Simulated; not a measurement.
`CC[O][InH2]` and `CCO` differ in one atom or group.

PBE0-D4/def2-TZVP geometries, multiplicity 1. Each molecule was computed in one conformer, which needn't be the lowest.

Elements past krypton have def2 core potentials.

```json
{"property": "size of the dipole moment (ωB97M-V/def2-TZVPP) / D", "`CC[O][InH2]`": "1.54"}
{"property": "LUMO energy (ωB97M-V/def2-TZVPP) / eV", "`CC[O][InH2]`": "-0.06"}
{"property": "HOMO energy (B3LYP/def2-TZVPP) / eV", "`CC[O][InH2]`": "-7.03"}
{"property": "HOMO–LUMO gap (B3LYP/def2-TZVPP) / eV", "`CC[O][InH2]`": "5.29"}
{"property": "HOMO energy (PBE/def2-TZVPP) / eV", "`CC[O][InH2]`": "-5.87"}
{"property": "HOMO energy (ωB97M-V/def2-TZVPP) / eV", "`CC[O][InH2]`": "-9.60"}
```

(1) Give the same properties after the change, and the shifts. (An estimate is asked.)

## Answers

(1) The calculation gave: 
```json
{"property": "size of the dipole moment (ωB97M-V/def2-TZVPP) / D", "`CCO`": "1.66", "shift": "0.12"}
{"property": "LUMO energy (ωB97M-V/def2-TZVPP) / eV", "`CCO`": "2.49", "shift": "2.55"}
{"property": "HOMO energy (B3LYP/def2-TZVPP) / eV", "`CCO`": "-7.60", "shift": "-0.57"}
{"property": "HOMO–LUMO gap (B3LYP/def2-TZVPP) / eV", "`CCO`": "8.28", "shift": "2.99"}
{"property": "HOMO energy (PBE/def2-TZVPP) / eV", "`CCO`": "-6.15", "shift": "-0.28"}
{"property": "HOMO energy (ωB97M-V/def2-TZVPP) / eV", "`CCO`": "-10.29", "shift": "-0.69"}
```

With PBE0 the HOMO falls by 0.60 eV and the LUMO rises by 2.52 eV, so the gap widens by about 3.12 eV. PBE moves the HOMO by -0.28 eV and ωB97M-V by -0.69 eV. The zero-point energy changes by -3.4 kJ/mol with -6 modes. Dipoles are sizes alone; their direction can turn.

B3LYP here is the variant with VWN-RPA as its local correlation; programs differ in this.

Positive LUMOs are unbound, so they and the gaps depend on the basis.

Wall-clock times of runs on species here (9 to 11 atoms): PBE0-D4/def2-TZVPP single point (2 runs), 2.2 to 4.4 s each; B97M-V/def2-TZVPP single point (2 runs), 5.5 to 12 s each; wB97M-V/def2-TZVPP single point (2 runs), 7 to 17 s each; PBE0-D4/def2-TZVP relaxation (2 runs), 14 to 29 s each; PBE0-D4/def2-TZVP vibrational analysis (2 runs), 63 s to 5.3 min each. They ran on 2 threads (processor not recorded). The program was a development build.
